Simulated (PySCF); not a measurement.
**Broadened absorption spectrum of C6H13NP2Si**

C6H13NP2Si.
Numbering: `[CH3:1][Si:2]([PH2:3])([PH2:4])[C@@H:5]1[CH2:6][CH2:7][C@@H:8]1[C:9]#[N:10]` (hydrogens: H11, H12, H13 on C1; H14, H15 on P3; H16, H17 on P4; H18 on C5; H19, H20 on C6; H21, H22 on C7; H23 on C8)

Theory: PySCF, TDDFT PBE0/def2-SVPD, vertical, gas phase, core orbitals frozen in the response. Isolated species at its PBE0-D3(BJ)/def2-SVP geometry (one conformer only). Torsions of this conformer, `[CH3:1][Si:2]([PH2:3])([PH2:4])[C@@H:5]1[CH2:6][CH2:7][C@@H:8]1[C:9]#[N:10]`: C1–Si2–C5–C6 -66°, H–P3–Si2–C1 -157°, H–P3–Si2–C1 -63°, H–P4–Si2–C1 162°, H–P4–Si2–C1 67°.

Each state is given a Gaussian of 0.25 eV full width at half maximum, with ε(max) = 2.175×10⁸ f / Δν̃ (Δν̃ the width in cm⁻¹). The cross-section is σ = 3.8235×10⁻²¹ ε cm², given in Mb (10⁻¹⁸ cm²). The width is an assumption, not a result. The curve ends short of the highest state used, and states not computed would add to its high-energy end.

```json
{"E (eV)": "5.26", "σ (Mb)": "0.01"}
{"E (eV)": "5.28", "σ (Mb)": "0.02"}
{"E (eV)": "5.30", "σ (Mb)": "0.04"}
{"E (eV)": "5.33", "σ (Mb)": "0.10"}
{"E (eV)": "5.35", "σ (Mb)": "0.16"}
{"E (eV)": "5.37", "σ (Mb)": "0.26"}
{"E (eV)": "5.39", "σ (Mb)": "0.41"}
{"E (eV)": "5.42", "σ (Mb)": "0.75"}
{"E (eV)": "5.44", "σ (Mb)": "1.08"}
{"E (eV)": "5.46", "σ (Mb)": "1.50"}
{"E (eV)": "5.48", "σ (Mb)": "2.02"}
{"E (eV)": "5.51", "σ (Mb)": "2.96"}
{"E (eV)": "5.53", "σ (Mb)": "3.69"}
{"E (eV)": "5.55", "σ (Mb)": "4.48"}
{"E (eV)": "5.57", "σ (Mb)": "5.30"}
{"E (eV)": "5.60", "σ (Mb)": "6.59"}
{"E (eV)": "5.62", "σ (Mb)": "7.49"}
{"E (eV)": "5.64", "σ (Mb)": "8.46"}
{"E (eV)": "5.66", "σ (Mb)": "9.52"}
{"E (eV)": "5.69", "σ (Mb)": "11.37"}
{"E (eV)": "5.71", "σ (Mb)": "12.80"}
{"E (eV)": "5.73", "σ (Mb)": "14.36"}
{"E (eV)": "5.76", "σ (Mb)": "16.79"}
{"E (eV)": "5.78", "σ (Mb)": "18.30"}
{"E (eV)": "5.80", "σ (Mb)": "19.55"}
{"E (eV)": "5.82", "σ (Mb)": "20.40"}
{"E (eV)": "5.85", "σ (Mb)": "20.66"}
{"E (eV)": "5.87", "σ (Mb)": "20.08"}
{"E (eV)": "5.89", "σ (Mb)": "18.91"}
{"E (eV)": "5.91", "σ (Mb)": "17.26"}
{"E (eV)": "5.94", "σ (Mb)": "14.18"}
{"E (eV)": "5.96", "σ (Mb)": "11.98"}
{"E (eV)": "5.98", "σ (Mb)": "9.88"}
{"E (eV)": "6.00", "σ (Mb)": "8.03"}
{"E (eV)": "6.03", "σ (Mb)": "6.05"}
{"E (eV)": "6.05", "σ (Mb)": "5.45"}
{"E (eV)": "6.07", "σ (Mb)": "5.57"}
{"E (eV)": "6.09", "σ (Mb)": "6.55"}
{"E (eV)": "6.12", "σ (Mb)": "10.00"}
{"E (eV)": "6.14", "σ (Mb)": "13.91"}
{"E (eV)": "6.16", "σ (Mb)": "19.35"}
{"E (eV)": "6.19", "σ (Mb)": "30.81"}
{"E (eV)": "6.21", "σ (Mb)": "40.84"}
{"E (eV)": "6.23", "σ (Mb)": "52.81"}
{"E (eV)": "6.25", "σ (Mb)": "66.61"}
{"E (eV)": "6.28", "σ (Mb)": "90.00"}
{"E (eV)": "6.30", "σ (Mb)": "106.57"}
{"E (eV)": "6.32", "σ (Mb)": "123.00"}
{"E (eV)": "6.34", "σ (Mb)": "138.34"}
{"E (eV)": "6.37", "σ (Mb)": "157.02"}
{"E (eV)": "6.39", "σ (Mb)": "165.19"}
{"E (eV)": "6.41", "σ (Mb)": "169.05"}
{"E (eV)": "6.43", "σ (Mb)": "168.22"}
{"E (eV)": "6.46", "σ (Mb)": "158.35"}
{"E (eV)": "6.48", "σ (Mb)": "146.79"}
{"E (eV)": "6.50", "σ (Mb)": "132.30"}
```

**Question.** Locate the maxima and give the states behind the curve.

**Answer.** 212 nm (5.84 eV), ε about 5400, made up of S2 (88%); 193 nm (6.42 eV), ε about 44000, made up of S4 (18%) and S5 (81%) (ε in L mol⁻¹ cm⁻¹; maxima over ε = 5, shares over 10%). The states used: S1 5.63 eV (f 0.013); S2 5.84 eV (f 0.044); S3 5.90 eV (f 0.0047); S4 6.32 eV (f 0.108); S5 6.43 eV (f 0.336); S6 6.59 eV (f 0.026); S7 6.82 eV (f 0.013); S8 6.96 eV (f 0.0052); S9 7.01 eV (f 0.0076); S10 7.10 eV (f 0.0085).

**Question.** What would ε be at 6.42 eV, the highest of these maxima, with half the width (0.125 eV)?

**Answer.** About 74300 L mol⁻¹ cm⁻¹ against 44300, a factor of about 1.7; a lone state at its own centre would give exactly 2.

**Question.** Coming from long wavelengths, where does ε first pass 100 L mol⁻¹ cm⁻¹?

**Answer.** At about 230 nm (5.39 eV), 0.25 eV below S1.

**Question.** On this curve, what absorbance would a 10⁻⁴ mol/L sample give at 222 nm over a 1 cm path?

**Answer.** 222 nm is 5.585 eV, where ε is about 1600 L mol⁻¹ cm⁻¹, so A = ε c l ≈ 0.16 (Beer–Lambert, with the gas-phase spectrum and the assumed width).

The vertical ionisation energy (ΔSCF) is 8.50 eV, 1.40 eV above S10.

On Arm Neoverse V2, one thread (shared host), this took 4.6 min wall.
